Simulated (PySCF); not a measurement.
This PySCF input asks for the NMR shieldings of `InChI=1S/C5H5OSe.Al.2H/c1-6-5-2-3-7-4-5;;;/h2,4H,1H3;;;`; the geometry comes from GFN2-xTB.

```python
import basis_set_exchange as bse
import numpy as np
from pyscf import gto, dft
from pyscf.prop import nmr

atoms = """
C    -2.159946   -1.301154   -0.187858
O    -2.045615   -0.088889    0.518475
C    -0.823466    0.512892    0.541582
C    -0.659086    1.688111    1.225380
Se    1.070131    2.326656    1.129712
C     1.491840    0.823881    0.073976
Al    3.080894    0.075969   -0.824319
C     0.360868    0.048980   -0.085584
H    -1.936865   -1.168449   -1.251553
H    -3.197708   -1.610990   -0.074009
H    -1.504712   -2.073630    0.228202
H    -1.431953    2.202597    1.765039
H     4.501707    0.688003   -0.828851
H     2.841439   -1.252938   -1.583685
H     0.408056   -0.863051   -0.668420
"""
names = dict.fromkeys(["C", "O", "Se", "Al", "H"], "pcSseg-1")
basis = {el: gto.basis.parse(bse.get_basis(n, elements=[el], fmt="nwchem")) for el, n in names.items()}
mol = gto.M(atom=atoms, basis=basis, charge=0, verbose=0)
mf = dft.RKS(mol, xc="PBE0")
mf.grids.level = 2
mf.grids.alignment = dft.numint.BLKSIZE   # the property module wants whole blocks of grid points
mf.conv_tol = 1e-9
mf.kernel()

calc = nmr.RKS(mf)   # GIAO
C = mf.mo_coeff
Co = C[:, mf.mo_occ > 0]
resp = mf.gen_response(singlet=True, hermi=2)
def vind(x):   # induced exchange potential for any number of trial vectors
    d = np.einsum("pi,xij,qj->xpq", C, 2 * x.reshape(-1, C.shape[1], Co.shape[1]), Co, optimize=True)
    return np.einsum("xpq,pi,qj->xij", resp(d - d.transpose(0, 2, 1)), C, Co, optimize=True).ravel()
mo1, _ = nmr.rhf.solve_mo1(calc, with_cphf=vind)
sigma = calc.kernel(mo1)
for i, s in enumerate(sigma):   # ppm
    print("%2d %-2s %9.2f" % (i, mol.atom_pure_symbol(i), np.trace(s) / 3))
```

**Question.** What does it print?

**Answer.** 
```
 0 C     128.27
 1 O     245.32
 2 C      21.34
 3 C      57.10
 4 Se   1147.24
 5 C      20.55
 6 Al    312.12
 7 C      45.42
 8 H      27.76
 9 H      27.45
10 H      27.77
11 H      24.34
12 H      26.29
13 H      26.26
14 H      24.07
```

These numbers come from an equivalent density-fitted implementation of the same equations, which agrees with the script to about 0.01 ppm for H and up to a few tenths of a ppm for heavy atoms, so last digits may differ.

Relativistic effects, spin–orbit coupling among them, are left out; they matter for Se and for the light atoms bonded to it.

Size and cost of the density-fitted run: 202 basis functions, 49 s wall time on 1 thread of an Arm Neoverse V2, shared host; peak memory 0.89 GiB.
